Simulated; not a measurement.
Po3+, configuration [Hg] 6p1. Method: scalar-relativistic Kohn-Sham, PBE, spin-polarised, spherical densities, finite nucleus; open shells are filled with parallel spins first (spin-orbit coupling, left out, can overturn this in heavy ions); Fermi nuclear charge, rms radius 5.5628 fm; computed with a radial shooting solver on a logarithmic mesh with Libxc functionals.

Local quantities along the radius. ELF = 1/(1 + alpha^2) is the electron localisation function; alpha = (tau - tau_W)/tau_unif compares the Pauli kinetic energy density with that of the uniform gas (summed over spins); 4 pi r^2 rho is in e/bohr; r v_xc is r times the local exchange-correlation potential of spin up (hartree bohr); -r V(r) is the screened charge that the Kohn-Sham potential of spin up presents (atomic units). tau is taken from the large components.

| r (bohr) | ELF | alpha | 4 pi r^2 rho | r v_xc | -r V(r) |
|---|---|---|---|---|---|
| 0.001324 | 0.999 | 0.02453 | 20.53 | -0.1721 | 83.31 |
| 0.001541 | 0.999 | 0.02626 | 25.17 | -0.1860 | 83.18 |
| 0.001809 | 0.999 | 0.02856 | 30.97 | -0.2027 | 83.03 |
| 0.002122 | 0.999 | 0.03152 | 37.81 | -0.2218 | 82.84 |
| 0.002491 | 0.999 | 0.03535 | 45.73 | -0.2431 | 82.64 |
| 0.0029 | 0.998 | 0.04011 | 54.23 | -0.2654 | 82.40 |
| 0.003403 | 0.998 | 0.04677 | 64.10 | -0.2909 | 82.12 |
| 0.003993 | 0.997 | 0.05585 | 74.65 | -0.3182 | 81.79 |
| 0.004686 | 0.995 | 0.06855 | 85.46 | -0.3468 | 81.41 |
| 0.005455 | 0.993 | 0.08566 | 95.42 | -0.3747 | 80.99 |
| 0.006402 | 0.988 | 0.1120 | 104.8 | -0.4040 | 80.49 |
| 0.007512 | 0.977 | 0.1519 | 112.3 | -0.4322 | 79.91 |
| 0.008816 | 0.956 | 0.2141 | 116.9 | -0.4582 | 79.25 |
| 0.01026 | 0.914 | 0.3070 | 118.2 | -0.4798 | 78.53 |
| 0.01204 | 0.825 | 0.4606 | 116.4 | -0.4986 | 77.68 |
| 0.01413 | 0.675 | 0.6942 | 112.1 | -0.5134 | 76.70 |
| 0.01659 | 0.498 | 1.005 | 107.3 | -0.5251 | 75.60 |
| 0.01931 | 0.375 | 1.292 | 104.6 | -0.5359 | 74.42 |
| 0.02266 | 0.334 | 1.413 | 106.5 | -0.5573 | 73.03 |
| 0.02659 | 0.387 | 1.259 | 114.9 | -0.6066 | 71.48 |
| 0.0312 | 0.515 | 0.9703 | 129.1 | -0.6836 | 69.78 |
| 0.03633 | 0.647 | 0.7392 | 144.7 | -0.7631 | 67.98 |
| 0.04263 | 0.730 | 0.6086 | 157.3 | -0.8345 | 65.89 |
| 0.05003 | 0.734 | 0.6012 | 160.2 | -0.8825 | 63.58 |
| 0.05871 | 0.648 | 0.7365 | 151.6 | -0.9023 | 61.06 |
| 0.06834 | 0.491 | 1.018 | 137.7 | -0.8999 | 58.46 |
| 0.0802 | 0.362 | 1.329 | 126.9 | -0.8988 | 55.52 |
| 0.09412 | 0.379 | 1.279 | 128.4 | -0.9552 | 52.41 |
| 0.1104 | 0.533 | 0.9370 | 140.9 | -1.081 | 49.16 |
| 0.1286 | 0.674 | 0.6960 | 150.8 | -1.189 | 45.91 |
| 0.1509 | 0.707 | 0.6431 | 145.2 | -1.239 | 42.36 |
| 0.1771 | 0.583 | 0.8461 | 121.6 | -1.208 | 38.70 |
| 0.2078 | 0.353 | 1.354 | 95.92 | -1.131 | 34.96 |
| 0.2419 | 0.300 | 1.529 | 86.70 | -1.130 | 31.42 |
| 0.2839 | 0.484 | 1.033 | 94.48 | -1.302 | 27.80 |
| 0.3331 | 0.677 | 0.6913 | 103.0 | -1.452 | 24.25 |
| 0.3909 | 0.714 | 0.6323 | 95.47 | -1.496 | 20.90 |
| 0.4551 | 0.621 | 0.7808 | 73.94 | -1.426 | 18.00 |
| 0.5341 | 0.419 | 1.177 | 49.80 | -1.287 | 15.27 |
| 0.6268 | 0.313 | 1.483 | 35.11 | -1.187 | 12.89 |
| 0.7355 | 0.432 | 1.146 | 29.56 | -1.230 | 10.87 |
| 0.8562 | 0.614 | 0.7931 | 26.73 | -1.292 | 9.210 |
| 1.005 | 0.667 | 0.7064 | 22.10 | -1.289 | 7.698 |
| 1.179 | 0.598 | 0.8207 | 16.03 | -1.217 | 6.466 |
| 1.384 | 0.478 | 1.045 | 10.49 | -1.115 | 5.527 |
| 1.611 | 0.396 | 1.235 | 6.686 | -1.026 | 4.885 |
| 1.89 | 0.383 | 1.268 | 4.069 | -0.9555 | 4.427 |
| 2.218 | 0.424 | 1.165 | 2.370 | -0.8789 | 4.111 |
| 2.603 | 0.449 | 1.107 | 1.247 | -0.7541 | 3.854 |
| 3.031 | 0.391 | 1.249 | 0.5849 | -0.6133 | 3.651 |
| 3.557 | 0.232 | 1.819 | 0.2160 | -0.5256 | 3.537 |
| 4.174 | 0.079 | 3.423 | 0.06224 | -0.4672 | 3.470 |
| 4.898 | 0.014 | 8.273 | 0.01319 | -0.3488 | 3.349 |
| 5.702 | 0.002 | 24.41 | 0.002143 | -0.2141 | 3.214 |
| 6.691 | 0.000 | 101.6 | 0.0002069 | -0.1060 | 3.106 |

On this mesh the ELF has minima near r = 0.023, 0.080, 0.24, 0.63, 1.9 bohr, which separate the shells, and maxima near 0.050 (0.73), 0.15 (0.71), 0.39 (0.71), 1.0 (0.67), 2.6 (0.45).

Cost: the calculation behind this needed 0.34 s of wall time on one thread of Intel Xeon Platinum 8488C. The host was shared, so the time is rough.
